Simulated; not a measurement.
Program: an electronic-structure code. Geometries: PBE0-D4/def2-TZVP. ΔE: electronic, gas phase. CCSD(T)/CBS adds triple-zeta CCSD(T) − MP2 to the extrapolated MP2 energy (def2 sets, frozen cores). Functionals use def2-TZVPP. B3LYP here is the variant with VWN-RPA as its local correlation; programs differ in this. For Ge outer-core shells are correlated without core-valence functions, which leaves a few kJ/mol of doubt a bond. Scalar relativity is left out up to krypton. Each species was taken in one conformer, which may not be the lowest.

Reaction (redistribution): `CBO[SiH](O)F` + `CC[NH][GeH3]` → `O[SiH](F)[NH][GeH3]` + `CBOCC`

`CBO[SiH](O)F`:

```xyz
12

C    -0.942    0.547   -1.996
B    -0.654    0.611   -0.468
O     0.319   -0.160    0.087
Si    0.889   -0.320    1.611
O     0.989   -1.885    2.014
F     2.330    0.348    1.606
H    -1.991    0.280   -2.169
H    -0.305   -0.155   -2.536
H    -0.825    1.543   -2.439
H    -1.284    1.340    0.259
H     0.050    0.352    2.609
H     1.425   -2.501    1.423
```

`CC[NH][GeH3]`:

```xyz
13

C    -1.886    0.469    0.533
C    -0.390    0.241    0.623
N     0.168   -0.111   -0.671
Ge    1.909   -0.698   -0.740
H    -2.112    1.305   -0.136
H    -2.306    0.706    1.514
H    -2.385   -0.420    0.142
H    -0.192   -0.589    1.311
H     0.086    1.129    1.070
H    -0.035    0.600   -1.362
H     2.254   -0.919   -2.221
H     1.973   -2.014    0.053
H     2.917    0.300   -0.117
```

`O[SiH](F)[NH][GeH3]`:

Cartesian coordinates in Å:
```
O -1.201 0.314 -1.633
Si -1.464 0.041 -0.046
F -2.495 -1.153 0.199
N -0.011 -0.400 0.713
Ge 1.685 0.202 0.306
H -0.767 -0.373 -2.143
H -2.118 1.266 0.446
H -0.066 -0.962 1.549
H 2.134 -0.381 -1.046
H 2.606 -0.292 1.430
H 1.697 1.737 0.224
```

`CBOCC`:

Z-matrix (Å, degrees):
```
C
B 1 1.561
H 1 1.091 2 113.4
H 1 1.096 2 110.2 3 -122.1
H 1 1.096 2 110.2 3 122.1
O 2 1.347 1 119.7 3 -0.2
H 2 1.208 1 121.9 3 179.8
C 6 1.418 2 122.3 1 179.2
C 8 1.509 6 110.3 2 -113.6
H 8 1.096 6 109.7 2 8.9
H 8 1.094 6 107.2 2 126.1
H 9 1.092 8 110.6 6 -56.8
H 9 1.092 8 110.8 6 63.4
H 9 1.093 8 110.2 6 -176.7
```

| level | ΔE (eV) |
| --- | --- |
| r2SCAN-D4 | 0.31 |
| PBE0-D4 | 0.30 |
| ωB97X-V | 0.31 |
| r2SCAN | 0.31 |
| B3LYP | 0.33 |
| HF/def2-TZVPP | 0.39 |
| MP2/def2-TZVPP | 0.36 |
| HF/CBS(def2) | 0.40 |

(1) What does CCSD(T)/CBS give? (An estimate is asked.)

Largest T1 diagnostic among the species: 0.012.

Results:

(1) The program gave: +0.35 eV. The listed levels differ from it by -0.04, -0.05, -0.04, -0.04, -0.02, 0.04, 0.01, 0.05 eV.

In def2-TZVPP, CCSD(T) changes the Hartree–Fock value by −0.06 eV (the triples alone add −0.01 eV) and MP2 changes it by −0.04 eV.

CCSD(T)/CBS has its own doubt, a few kJ/mol and more with outer-core shells, so smaller differences from it don't rank the levels.

Wall times of runs on species here (11 to 14 atoms): PBE0-D4/def2-TZVPP single point (4 runs), 1.8 to 6 s each on 2 to 4 threads; r2SCAN-D4/def2-TZVPP single point (4 runs), 2.5 to 9.5 s each on 2 to 4 threads; wB97X-V/def2-TZVPP single point (4 runs), 4.3 to 13 s each on 2 to 4 threads; PBE0-D4/def2-TZVP relaxation (4 runs), 21 to 44 s each on 2 to 4 threads, plus one NVIDIA H100 GPU for 2 of the runs; CCSD(T)/def2-TZVPP single point (4 runs), 6 s to 6.3 min each on 2 to 4 threads, plus one NVIDIA H100 GPU for 2 of the runs; PBE0-D4/def2-TZVP vibrational analysis (3 runs), 75 s to 5 min each on 2 to 4 threads, plus one NVIDIA H100 GPU for 2 of the runs. They ran on AMD EPYC 7R13 or AMD EPYC 9R45 (where recorded). Some hosts and some GPUs were shared, and the program was a development build.
